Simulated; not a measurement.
Neutral copernicium, 112 electrons, occupied as [Rn] 5f14 6d10 7s2 (a chosen configuration; the ground configuration is not known).

All-electron calculation, scalar-relativistic Kohn-Sham, r2SCAN, spin-unpolarised, spherical densities, finite nucleus; meta-GGA in the generalised Kohn-Sham scheme; Fermi nuclear charge, rms radius 6.07 fm (estimated from 0.836 A^(1/3) + 0.57 fm). Program: a radial shooting solver on a logarithmic mesh with Libxc functionals.

Energy parts (eV):
total: -1276627.24
kinetic: 1689471.39
electron-nucleus: -3402566.85
Hartree: 455028.84
exchange-correlation: -18560.62

Orbitals (lengths in bohr, moments of r in powers of bohr; r(max) is where P^2 peaks; r(90%) holds 90 % of the orbital's charge):
orbital  occ.  eigenvalue (eV)    r(max)      <r^2>      <r^4>  r(90%)
1s          2        -192337.6  0.005268  0.0001406  6.225e-08  0.0187
2s          2        -39194.27   0.03428   0.002043  7.571e-06  0.0652
2p          6        -29445.89   0.03184   0.002131  9.221e-06  0.0685
3s          2        -10517.65   0.09929    0.01330  0.0002696   0.159
3p          6        -7911.747    0.1079    0.01600  0.0004016   0.176
3d         10        -6324.689   0.08954    0.01370  0.0003253   0.167
4s          2        -3007.414    0.2203    0.05943   0.005029   0.328
4p          6        -2162.919    0.2465    0.07524   0.008178   0.371
4d         10        -1556.566    0.2494    0.08131   0.009992   0.391
4f         14        -994.3846    0.2105    0.07364   0.009117   0.384
5s          2        -776.0288    0.4402     0.2310    0.07384   0.639
5p          6        -497.3554    0.5037     0.3093     0.1343   0.742
5d         10        -276.4032    0.5536     0.3969     0.2305   0.852
6s          2        -137.4405    0.8739     0.9663      1.314    1.31
5f         14         -73.6246    0.6118     0.5854     0.5765    1.07
6p          6         -62.5897     1.062      1.536      3.459    1.67
7s          2          -9.6132     2.070      6.748      72.06    3.58
6d         10          -8.4068     1.389      3.571      23.51    2.67

The highest occupied level is 6d at -8.407 eV. The density falls to 0.001 e/bohr^3 at r = 4.27 bohr. The electron density at the nucleus is 4.052e+07 e/bohr^3 (large components only). Summed over all electrons, <r^2> = 77.53 bohr^2, which gives a Langevin (diamagnetic) susceptibility term of -61.4 x 10^-6 cm^3/mol.

Time and hardware: the calculation behind this took 0.14 s on one thread (processor not recorded).
